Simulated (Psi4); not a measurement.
C2H5Se, charge -1, singlet, at a GFN2-xTB geometry of the parent state (a state made from the parent by changing its charge) (a gas-phase anion, which may not be bound at this level); PBE0/6-31G* (Psi4 1.11).

Here is a job for Psi4.
```
memory 2 GB

molecule mol {
-1 1
  C    -2.059645   -0.446113    0.147562
  C    -0.651651   -1.001283    0.219388
  Se    0.718859    0.376853   -0.095906
  H    -2.255574   -0.018596   -0.833518
  H    -2.778315   -1.243733    0.327945
  H    -2.206854    0.328836    0.896869
  H    -0.490808   -1.772078   -0.535251
  H    -0.441865   -1.423059    1.203040
}

set basis 6-31g*
set reference rks

energy('pbe0')
print_variables()
```

Question: Write the output that Psi4 gives for this input, abridged.

Answer: 
```
   => Loading Basis Set <=

    Name: 6-31G*
    Role: ORBITAL
    Keyword: BASIS

         ---------------------------------------------------------
                                   SCF
               by Justin Turney, Rob Parrish, Andy Simmonett
                          and Daniel G. A. Smith
                              RKS Reference
         ---------------------------------------------------------

  ==> Geometry <==

    Molecular point group: c1
    Full point group: C1

    Geometry (in Angstrom), charge = -1, multiplicity = 1:

       Center              X                  Y                   Z               Mass
    ------------   -----------------  -----------------  -----------------  -----------------
         C           -2.212696137468    -0.524925733131     0.167695895091    12.000000000000
         C           -0.804702137468    -1.080095733131     0.239521895091    12.000000000000
         SE           0.565807862532     0.298040266869    -0.075772104909    79.916521800000
         H           -2.408625137468    -0.097408733131    -0.813384104909     1.007825032230
         H           -2.931366137468    -1.322545733131     0.348078895091     1.007825032230
         H           -2.359905137468     0.250023266869     0.917002895091     1.007825032230
         H           -0.643859137468    -1.850890733131    -0.515117104909     1.007825032230
         H           -0.594916137468    -1.501871733131     1.223173895091     1.007825032230

  Running in c1 symmetry.

  Rotational constants: A =      1.02240  B =      0.12347  C =      0.11491 [cm^-1]
  Rotational constants: A =  30650.70061  B =   3701.55600  C =   3444.80357 [MHz]
  Nuclear repulsion =  159.495957038337082

  Charge       = -1
  Multiplicity = 1
  Electrons    = 52
  Nalpha       = 26
  Nbeta        = 26

  ==> Algorithm <==

  SCF Algorithm Type is DF.
  DIIS enabled.
  MOM disabled.
  Fractional occupation disabled.
  Guess Type is SAD.
  Energy threshold   = 1.00e-06
  Density threshold  = 1.00e-06
  Integral threshold = 1.00e-12

  ==> Primary Basis <==

  Basis Set: 6-31G*
    Blend: 6-31G*
    Number of shells: 34
    Number of basis functions: 75
    Number of Cartesian functions: 75
    Spherical Harmonics?: false
    Max angular momentum: 2

  ==> DFT Potential <==

   => LibXC <=

    Version 7.1.2
    S. Lehtola, C. Steigemann, M. J. T. Oliveira, and M. A. L. Marques,  SoftwareX 7, 1–5 (2018) (10.1016/j.softx.2017.11.002)

   => Composite Functional: PBE0 <=

    PBE0 Hyb-GGA Exchange-Correlation Functional

    C. Adamo and V. Barone,  J. Chem. Phys. 110, 6158 (1999) (10.1063/1.478522)
    M. Ernzerhof and G. E. Scuseria,  J. Chem. Phys. 110, 5029 (1999) (10.1063/1.478401)

    Deriv               =              1
    GGA                 =           TRUE
    Meta                =          FALSE

    Exchange Hybrid     =           TRUE
    MP2 Hybrid          =          FALSE

   => Exchange Functionals <=

    0.7500   Perdew, Burke & Ernzerhof

   => Exact (HF) Exchange <=

    0.2500               HF

   => Correlation Functionals <=

    1.0000   Perdew, Burke & Ernzerhof

   => LibXC Density Thresholds  <==

    XC_HYB_GGA_XC_PBEH:  1.00E-15

   => Molecular Quadrature <=

    Radial Scheme          =       TREUTLER
    Pruning Scheme         =           NONE
    Nuclear Scheme         =       TREUTLER

    Blocking Scheme        =         OCTREE
    BS radius alpha        =              1
    Pruning alpha          =              1
    Radial Points          =             75
    Spherical Points       =            302
    Total Points           =         172035
    Total Blocks           =           1334
    Max Points             =            256
    Max Functions          =             74
    Weights Tolerance      =       1.00E-15

   => Loading Basis Set <=

    Name: (6-31G* AUX)
    Role: JKFIT
    Keyword: DF_BASIS_SCF

  ==> Integral Setup <==

  SCF_SUBTYPE=INCORE selected. In-core MEM_DF algorithm will be used.
  Using in-core AOs.

  ==> MemDFJK: Density-Fitted J/K Matrices <==

    J tasked:                   Yes
    K tasked:                   Yes
    wK tasked:                   No
    Algorithm:                 Core
    Schwarz Cutoff:           1E-12
    Mask sparsity (%):       1.2444
    Fitting Condition:        1E-10

   => Auxiliary Basis Set <=

  Basis Set: (6-31G* AUX)
    Blend: CC-PVDZ-JKFIT
    Number of shells: 140
    Number of basis functions: 496
    Number of Cartesian functions: 496
    Spherical Harmonics?: false
    Max angular momentum: 3

  Minimum eigenvalue in the overlap matrix is 6.7688003726E-04.
  Reciprocal condition number of the overlap matrix is 1.0062205431E-04.
    Using symmetric orthogonalization.

  ==> Pre-Iterations <==

  SCF Guess: Superposition of Atomic Densities via on-the-fly atomic UHF (no occupation information).

   -------------------------
    Irrep   Nso     Nmo
   -------------------------
     A         75      75
   -------------------------
    Total      75      75
   -------------------------

  ==> Iterations <==

                           Total Energy        Delta E     RMS |[F,P]|

   @DF-RKS iter SAD: -2476.92224233466050   -2.47692e+03   0.00000e+00
   @DF-RKS iter   1: -2478.93896997673664   -2.01673e+00   3.16695e-02 ADIIS/DIIS
   @DF-RKS iter   2: -2478.68518754572642    2.53782e-01   3.67279e-02 ADIIS/DIIS
   @DF-RKS iter   3: -2479.96464965366022   -1.27946e+00   9.45096e-04 ADIIS/DIIS
   @DF-RKS iter   4: -2479.96516757461177   -5.17921e-04   7.47982e-04 ADIIS/DIIS
   @DF-RKS iter   5: -2479.96678311482538   -1.61554e-03   9.95386e-05 DIIS
   @DF-RKS iter   6: -2479.96681185750685   -2.87427e-05   1.04633e-05 DIIS
   @DF-RKS iter   7: -2479.96681226253031   -4.05023e-07   1.60940e-06 DIIS
   @DF-RKS iter   8: -2479.96681227086310   -8.33279e-09   6.77395e-07 DIIS
  Energy and wave function converged.

  ==> Post-Iterations <==

   Electrons on quadrature grid:
      Ntotal   =   51.9999477075 ; deviation = -5.229e-05

    Orbital Energies [Eh]
    ---------------------

    Doubly Occupied:

[...]
    Virtual:

[...]
      75A     90.102392

    Final Occupation by Irrep:
              A
    DOCC [    26 ]
    NA   [    26 ]
    NB   [    26 ]

  @DF-RKS Final Energy: -2479.96681227086310

   => Energetics <=

    Nuclear Repulsion Energy =            159.4959570383370817
    One-Electron Energy =               -3778.8694472862889597
    Two-Electron Energy =                1214.6410307533028572
    DFT Exchange-Correlation Energy =     -75.2343527762142372
    Empirical Dispersion Energy =           0.0000000000000000
    VV10 Nonlocal Energy =                  0.0000000000000000
    Total Energy =                      -2479.9668122708631017

Computation Completed

Properties will be evaluated at   0.000000,   0.000000,   0.000000 [a0]

Properties computed using the SCF density matrix

 Multipole Moments:

 ------------------------------------------------------------------------------------
     Multipole            Electronic (a.u.)      Nuclear  (a.u.)        Total (a.u.)
 ------------------------------------------------------------------------------------

 L = 1.  Multiply by 2.5417464519 to convert [e a0] to [Debye]
 Dipole X            :         13.9364055          -14.7504349           -0.8140294
 Dipole Y            :          7.0492052           -7.5956661           -0.5464609
 Dipole Z            :         -1.8077496            1.9403890            0.1326394
 Magnitude           :                                                    0.9893718

 ------------------------------------------------------------------------------------

  Variable Map:
  ----------------------------------------------------------------------------
[...]
  Array Variable Map:
  ----------------------------------------------------------------------------
[...]
[...]
```
